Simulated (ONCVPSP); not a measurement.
**LDA (Perdew-Zunger) ONCV dataset for molybdenum (Mo), scalar-relativistic all-electron reference.**

ONCVPSP 4.0.1 was run on this input:

```
# ATOM AND REFERENCE CONFIGURATION
# atsym  z   nc   nv     iexc    psfile
  Mo 42.00    6    4        3      upf
#
#   n    l    f
    1    0    2.00
    2    0    2.00
    2    1    6.00
    3    0    2.00
    3    1    6.00
    3    2   10.00
    4    0    2.00
    4    1    6.00
    4    2    5.00
    5    0    1.00
#
# PSEUDOPOTENTIAL AND OPTIMIZATION
# lmax
    2
#
#   l,   rc,      ep,       ncon, nbas, qcut
    0    1.45    0.00    4    8    9.90
    1    1.30    0.00    4    7    6.50
    2    1.65    0.00    3    6    5.80
#
# LOCAL POTENTIAL
# lloc, lpopt,  rc(5),   dvloc0
    4    5    0.85    4.00
#
# VANDERBILT-KLEINMAN-BYLANDER PROJECTORs
# l, nproj, debl
    0    2    3.20
    1    2    0.70
    2    3    0.40
#
# MODEL CORE CHARGE
# icmod, fcfact, rcfact
    3    5.25    1.20
#
# LOG DERIVATIVE ANALYSIS
# epsh1, epsh2, depsh
   -4.00    5.00    0.02
#
# OUTPUT GRID
# rlmax, drl
    6.00    0.01
#
# TEST CONFIGURATIONS
# ncnf
    4
# nvcnf
#   n    l    f
    4
    4    0    2.00
    4    1    6.00
    4    2    5.00
    5    0    0.00
#
    4
    4    0    2.00
    4    1    6.00
    4    2    4.00
    5    0    0.00
#
    4
    4    0    2.00
    4    1    6.00
    4    2    3.00
    5    0    0.00
#
    4
    4    0    2.00
    4    1    6.00
    4    2    4.00
    5    0    2.00
#
```

Command:

```bash
oncvpsp.x < Mo.dat > Mo.out
```

The program printed (shortened: citation, most of the input echo, consistency checks and plot data are left out):

```
ONCVPSP  (Optimized Norm-Conservinng Vanderbilt PSeudopotential)
scalar-relativistic version 4.0.1

#   n    l    f        energy (Ha)
    1    0    2.00    -7.2746060E+02
    2    0    2.00    -1.0276868E+02
    2    1    6.00    -9.1942939E+01
    3    0    2.00    -1.7471851E+01
    3    1    6.00    -1.3924488E+01
    3    2   10.00    -8.1333478E+00
    4    0    2.00    -2.3675165E+00
    4    1    6.00    -1.4181052E+00
    4    2    5.00    -1.4462602E-01
    5    0    1.00    -1.5910403E-01

Reference configufation results
  iterations    26
  all-electron total energy (Ha)   -4.04441806D+03

Begin loop to  construct optimized pseudo wave functions
and semi-local pseudopoentials for all angular momenta

Calculating optimized projector #   1

 for l=   0

    Fraction of norm inside rc  0.829150
    Optimizing pswf for qcut=   9.91 a_B^-1,  ecut=  49.11 Ha
    Residual kinetic energy error=  4.62D-08 Ha
 ERROR pspot:  first pseudo wave function has node,          program will stop
 ERROR pspot: try changing psp parameters for this l
```

The run stopped because the optimised pseudo-wave of the first projector has a node, so the radial equation cannot be inverted for a potential.

The run took about 0.2 s on one core of a shared server CPU.
